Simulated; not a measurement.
CH$_{5}$NSZn, SMILES `C[S][Zn][NH2]`. The species carries charge 0 and has multiplicity 1. The structure was optimised at the PBE0-D4/def2-TZVP level. It is one conformer, not always the lowest.

```xyz
9

C    -1.952    0.484    0.464
S    -0.742    1.445   -0.507
Zn    1.000    0.180   -0.470
N     2.409   -0.960   -0.376
H    -2.868    1.074    0.486
H    -1.616    0.330    1.488
H    -2.171   -0.476   -0.001
H     3.224   -0.667    0.143
H     2.715   -1.410   -1.227
```

Question: What is the dipole moment at r2SCAN/def2-TZVPP? (Best estimate.)

Answer: Computed: 1.09 D, with components (0.44, -0.93, 0.34) D in this frame, pointing from negative to positive charge.

Question: And with PBE, B3LYP, ωB97M-V? (An estimate is asked.)

Answer: The calculation gave: PBE 1.04 D, B3LYP 0.99 D, ωB97M-V 1.01 D.

Question: Give the Mulliken charges with r2SCAN, ωB97M-V, PBE in def2-TZVPP. (Estimate.)

Answer: Computed: 
```tsv
atom	r2SCAN	ωB97M-V	PBE
C1	-0.13	-0.34	-0.26
S2	-0.28	-0.23	-0.23
Zn3	0.35	0.37	0.25
N4	-0.49	-0.42	-0.41
H5	0.08	0.13	0.12
H6	0.08	0.14	0.12
H7	0.08	0.14	0.12
H8	0.15	0.11	0.15
H9	0.15	0.11	0.15
```

B3LYP here is the variant with VWN-RPA as its local correlation; programs differ in this.

Wall-clock times of runs on this molecule (9 atoms): PBE0-D4/def2-TZVPP single point, 3.1 s; B97M-V/def2-TZVPP single point, 9 s; wB97M-V/def2-TZVPP single point, 11 s; PBE0-D4/def2-TZVP relaxation, 47 s; PBE0-D4/def2-TZVP vibrational analysis, 2 min. They ran on 4 threads of Arm Neoverse V1. The hosts were shared, so the times are rough. The program was a development build.
